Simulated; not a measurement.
Cartesian coordinates (Å):
```xyz
34

N     -1.3280     0.4393     0.4393
B     -0.4779    -0.4780     1.3600
B     -0.4779     1.3600    -0.4780
N      0.4394    -1.3282     0.4392
N      0.4394     0.4392    -1.3282
B      1.3601    -0.4780    -0.4780
B     -2.3249    -0.4812    -0.4812
N     -1.3571    -1.3571    -1.3571
B     -0.4813    -2.3251    -0.4813
B     -0.4813    -0.4813    -2.3251
N      0.4958     0.4957     2.2680
N      0.4958     2.2680     0.4957
B      1.4360     1.4361     1.4361
N      2.2679     0.4958     0.4958
H     -2.0015     0.9881     0.9881
H     -1.1338    -1.1338     2.1592
H     -1.1338     2.1592    -1.1339
H      0.9880    -2.0018     0.9880
H      0.9881     0.9880    -2.0018
H      2.1593    -1.1339    -1.1339
H     -3.0039     0.2859    -1.1660
H     -3.0039    -1.1659     0.2859
H     -1.9507    -1.9505    -1.9505
H      0.2858    -3.0042    -1.1658
H     -1.1661    -3.0038     0.2860
H      0.2858    -1.1659    -3.0042
H     -1.1661     0.2859    -3.0038
H     -0.0996     1.0426     2.9071
H      1.0427    -0.0995     2.9071
H     -0.0996     2.9071     1.0426
H      1.0427     2.9071    -0.0995
H      2.1467     2.1468     2.1468
H      2.9070    -0.0994     1.0428
H      2.9070     1.0428    -0.0994
```
Charge 0, spin multiplicity 1.

**Question.** Estimate the vertical ionisation energy (Delta-SCF), HOMO–LUMO gap and HOMO that PBE0-D3(BJ)/def2-SVP // PBE-D3(BJ)/def2-SVP returns for this input.

**Answer.** 
| Quantity | Result |
|---|---|
| vertical ionisation energy (Delta-SCF) | 7.94 eV |
| HOMO–LUMO gap | 5.96 eV |
| HOMO | -6.19 eV |
